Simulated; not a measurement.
System: BPH₆, charge 0, triplet. This is a triplet of a species whose SMILES is closed-shell, likely an excited state. BPH6 (parent SMILES B.P, triplet).
B3LYP-D3(BJ)/def2-TZVP minimum from the program:
```xyz
8

B      0.5350     1.1620     0.7438
H      1.7154     1.2092     0.6113
H     -0.1698     2.1034     0.5704
H      0.1143     0.3112     1.5349
P     -0.2146    -0.4706    -0.3987
H      1.1760    -1.0508    -0.3560
H     -1.5441     0.2394    -0.4150
H     -0.7483    -1.5631     0.3154
```
Charge 0, spin multiplicity 3.

Total energies in aug-cc-pV(D+d)Z, 14 correlated electrons, 6 frozen orbitals. Radicals and triplets start from unrestricted determinants; spin-orbit coupling is neglected. Correlated methods leave the cores frozen. No relativity. The UHF reference of H6BP (parent SMILES B.P, triplet) is spin-contaminated (<S^2> up to 0.04 over the pure value in the sets run). The spin of H6BP (parent SMILES B.P, triplet) was assumed, and the state is the lowest solution found for it.

| method | program | energy (Eh) | minus CCSDT(Q) (mEh) |
|---|---|---|---|
| HF | unnamed code | -368.74966 | 305.63 |
| MP2 | unnamed code | -368.99256 | 62.72 |
| CCSD | unnamed code | -369.04416 | 11.12 |
| CCSD(T) | unnamed code | -369.05329 | 2.00 |
| CCSDT(Q) | unnamed code | -369.05528 | 0.00 |

Rough core times of the program's runs on a shared machine: CCSD(T) 20 s, CCSDT(Q) 50 min.
